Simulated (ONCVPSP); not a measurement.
Building the ONCV potential for hafnium (PBEsol, scalar-relativistic).

ONCVPSP 4.0.1 was run on this input:

```
# ATOM AND REFERENCE CONFIGURATION
# atsym  z   nc   nv     iexc    psfile
  Hf 72.00   10    5  -116133      upf
#
#   n    l    f
    1    0    2.00
    2    0    2.00
    2    1    6.00
    3    0    2.00
    3    1    6.00
    3    2   10.00
    4    0    2.00
    4    1    6.00
    4    2   10.00
    4    3   14.00
    5    0    2.00
    5    1    6.00
    5    2    2.00
    6    0    1.50
    6    1    0.50
#
# PSEUDOPOTENTIAL AND OPTIMIZATION
# lmax
    2
#
#   l,   rc,      ep,       ncon, nbas, qcut
    0    1.65    0.00    4    8    9.50
    1    2.65    0.00    3    6    6.30
    2    1.95    0.00    3    7    4.40
#
# LOCAL POTENTIAL
# lloc, lpopt,  rc(5),   dvloc0
    4    5    1.25    0.00
#
# VANDERBILT-KLEINMAN-BYLANDER PROJECTORs
# l, nproj, debl
    0    2    2.20
    1    2    2.90
    2    2    3.70
#
# MODEL CORE CHARGE
# icmod, fcfact, rcfact
    3    5.25    1.35
#
# LOG DERIVATIVE ANALYSIS
# epsh1, epsh2, depsh
   -4.00    5.00    0.02
#
# OUTPUT GRID
# rlmax, drl
    6.00    0.01
#
# TEST CONFIGURATIONS
# ncnf
    4
# nvcnf
#   n    l    f
    5
    5    0    2.00
    5    1    6.00
    5    2    2.00
    6    0    2.00
    6    1    0.00
#
    5
    5    0    2.00
    5    1    6.00
    5    2    2.00
    6    0    1.00
    6    1    0.00
#
    5
    5    0    2.00
    5    1    6.00
    5    2    2.00
    6    0    0.00
    6    1    0.00
#
    5
    5    0    2.00
    5    1    6.00
    5    2    2.00
    6    0    0.00
    6    1    2.00
#
```

Command:

```bash
oncvpsp.x < Hf.dat > Hf.out
```

Resulting log (shortened: citation, most of the input echo, consistency checks and plot data are left out):

```
ONCVPSP  (Optimized Norm-Conservinng Vanderbilt PSeudopotential)
scalar-relativistic version 4.0.1

#   n    l    f        energy (Ha)
    1    0    2.00    -2.3984253E+03
    2    0    2.00    -4.1020881E+02
    2    1    6.00    -3.6021526E+02
    3    0    2.00    -9.3479989E+01
    3    1    6.00    -7.8547679E+01
    3    2   10.00    -6.0872960E+01
    4    0    2.00    -1.8843546E+01
    4    1    6.00    -1.3944710E+01
    4    2   10.00    -7.6168974E+00
    4    3   14.00    -6.4732204E-01
    5    0    2.00    -2.4915691E+00
    5    1    6.00    -1.3356535E+00
    5    2    2.00    -1.2235529E-01
    6    0    1.50    -2.0581485E-01
    6    1    0.50    -6.3768305E-02

Reference configufation results
  iterations    38
  all-electron total energy (Ha)   -1.50735917D+04

Begin loop to  construct optimized pseudo wave functions
and semi-local pseudopoentials for all angular momenta

Calculating optimized projector #   1

 for l=   0

    Fraction of norm inside rc  0.907158
    Optimizing pswf for qcut=   9.50 a_B^-1,  ecut=  45.14 Ha
    Residual kinetic energy error=  2.85D-08 Ha
 ERROR pspot:  first pseudo wave function has node,          program will stop
 ERROR pspot: try changing psp parameters for this l
```

The run stopped because the optimised pseudo-wave of the first projector has a node, so the radial equation cannot be inverted for a potential.

The run took about 0.34 s on one core of a shared server CPU.
